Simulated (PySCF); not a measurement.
Work out the structure from these simulated measurements.

Formula: C5H10BNO.

| Quantity | Value |
| --- | --- |
| 13C NMR | chemical shifts (computed TMS as zero) by class: 126.5 (1 C), 21.3 (2 C), 10.0 (2 C) ppm [GIAO KT2/pcSseg-1] |
| Couplings | largest of the computed one-bond spin–spin couplings (means over like bonds): 13C–1H +134.3 (×6), 13C–1H +127.6 (×4), 15N–13C -67.9, 13C–11B +59.3 (×2), 15N–11B -37.7, 13C–13C +30.1 (×2), 17O–13C +17.8 Hz [B3LYP/pcJ-1, spin–dipole term left out for some pairs] |
| XPS | B1s 196.3, C1s 290.1 (×2), C1s 290.7 (×2), C1s 294.7, N1s 405.5, O1s 539.2 eV [ΔSCF SCAN, pcX-2 on the ionised atom, pcseg-1 elsewhere, spin-free X2C] |
| Rotational structure | rotational constants A, B, C: 2.140, 1.301, 0.880 GHz [PBE0-D3(BJ)/def2-SVP] |
| 1H NMR | chemical shifts (computed TMS as zero) by class: 1.11 (4 H), 0.98 (6 H) ppm [GIAO KT2/pcSseg-1] |
| Polarisability | 86.5 au [PBE0/def2-SVPD] |

The electronic properties come from PySCF, for the isolated species, density fitting. Levels stand in brackets. The structure is a single PBE0-D3(BJ)/def2-SVP conformer in the gas phase; no vibrational or solvent corrections. NMR classes are plain means over equivalent atoms (diastereotopic ones count apart unless rotation or inversion swaps them), as if these changed places fast.

Question: Propose a structure and show how it fits.

Answer: 5 carbons fall into 3 classes; from least to most shielded: carbon bonded to N and O (126.5 ppm), carbon bonded to B, C and 2 H (21.3 ppm, 2 C), carbon bonded to C and 3 H (10.0 ppm, 2 C). Hydrogen classes from least to most shielded: 4 H on 2 like atoms (carbon bonded to B, C and 2 H) (1.11 ppm), 6 H on 2 like atoms (carbon bonded to C and 3 H) (0.98 ppm, a mean of values up to 0.6 ppm apart in this geometry). The couplings run between: +134.3 Hz, carbon bonded to C and 3 H and its hydrogen (with 5 like pairs); +127.6 Hz, carbon bonded to B, C and 2 H and its hydrogen (with 3 like pairs); -67.9 Hz, nitrogen bonded to B and C and carbon bonded to N and O; +59.3 Hz, carbon bonded to B, C and 2 H and boron bonded to 2 C and N (with 1 like pair); -37.7 Hz, nitrogen bonded to B and C and boron bonded to 2 C and N; +30.1 Hz, carbon bonded to B, C and 2 H and carbon bonded to C and 3 H (with 1 like pair); +17.8 Hz, oxygen bonded to C and carbon bonded to N and O. The core levels belong to: B1s 196.3 eV, boron bonded to 2 C and N; C1s 290.1 eV, carbon bonded to B, C and 2 H; C1s 290.7 eV, carbon bonded to C and 3 H; C1s 294.7 eV, carbon bonded to N and O; N1s 405.5 eV, nitrogen bonded to B and C; O1s 539.2 eV, oxygen bonded to C. One atom of each topological class was ionised and stands for its class. By its constants the optimised geometry is an asymmetric top. Structure: BEt2(NCO), `CCB(CC)N=C=O`. Computed isomers that give other values at the same levels: `CC#CB(N)OCC` (static isotropic polarisability: 88.5 au). The assignments are read from this structure; whether some other isomer fits the data as well wasn't checked.

Timing: 6 timed runs behind this (inputs of 18 atoms) needed 42 s to 2.4 min of wall time each (median 91 s), on one thread of Arm Neoverse V1 or Intel Xeon Platinum 8488C. For example: KT2/pcSseg-1 NMR shielding, 42 s; TDDFT PBE0/def2-SVPD (2 runs), 57 to 81 s each; PBE0-D3(BJ)/def2-SVP geometry optimisation, 2.2 min; B3LYP/pcJ-1 indirect spin-spin coupling, 2.4 min. Each time covers all that its run computed. The hosts were shared, so the times are rough.
